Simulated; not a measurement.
Input (RI-MP2/aug-cc-pV(T+d)Z):
A basis named .json is the Basis Set Exchange file of that set.

Input:
```yaml
crystal:
  periodic: [false, false, false]
  atoms:
    - {symbol: Si, position_ang: [-0.71665656, -0.86646976, -0.84113427]}
    - {symbol: N, position_ang: [0.10751157, 0.22789145, 0.21709779]}
    - {symbol: C, position_ang: [0.68869531, 1.46738397, -0.26026038]}
    - {symbol: H, position_ang: [0.26950714, 1.73570598, -1.22967960]}
    - {symbol: H, position_ang: [0.47278983, 2.28204489, 0.44020544]}
    - {symbol: H, position_ang: [1.77911259, 1.39727462, -0.36441074]}
    - {symbol: C, position_ang: [0.59800491, -0.18373014, 1.51785565]}
    - {symbol: H, position_ang: [0.37963815, 0.58612064, 2.26657835]}
    - {symbol: H, position_ang: [0.11333022, -1.10765925, 1.83239420]}
    - {symbol: H, position_ang: [1.68324409, -0.34811231, 1.51522946]}
    - {symbol: H, position_ang: [-1.52283401, -0.02264899, -1.77227721]}
    - {symbol: H, position_ang: [-1.61437845, -1.68931201, 0.02258372]}
basis:
  gaussian:
    orbitals: aug-cc-pV_T+d_Z.json
    fitting: {mean_field: def2-universal-jkfit, correlation: aug-cc-pVTZ-RIFIT.json}
magnetization: {spin_polarized: true, initial_magnetization: 1}
correlation: {method: mp2, electrons: outside_noble_gas}
```

End of the output:

```
integrals: 0.67 GiB planned
499 factors; integrals over basis functions are off by at most 1.1e0 eV
mean field: 1.43 GiB planned
mean field evaluation 1: about -11528.0832 eV, gradient 2.7e1 eV
mean field evaluation 2: about -11531.0666 eV, gradient 1.6e1 eV
mean field evaluation 4: about -11532.3200 eV, gradient 1.0e0 eV
mean field evaluation 8: about -11532.3385 eV, gradient 1.2e-6 eV
mean field -11532.33846350 eV, -423.8056216337 hartree, gradient 1.2e-6 eV, S^2 0.759026; 1 other end points of the search recorded, 0 dependent functions left out
8 core orbitals not correlated
833 factors; their error is unknown
reference -11532.33846350 eV, -423.8056216337 hartree; 13, 12 occupied and 356, 357 virtual orbitals, 833 factors
second order -18.69136512 eV of doubles, -0.00000000 eV of singles
Total energy: -11551.02982861 eV, -424.4925166323 hartree
```

It need not be the lowest isomer of its formula.
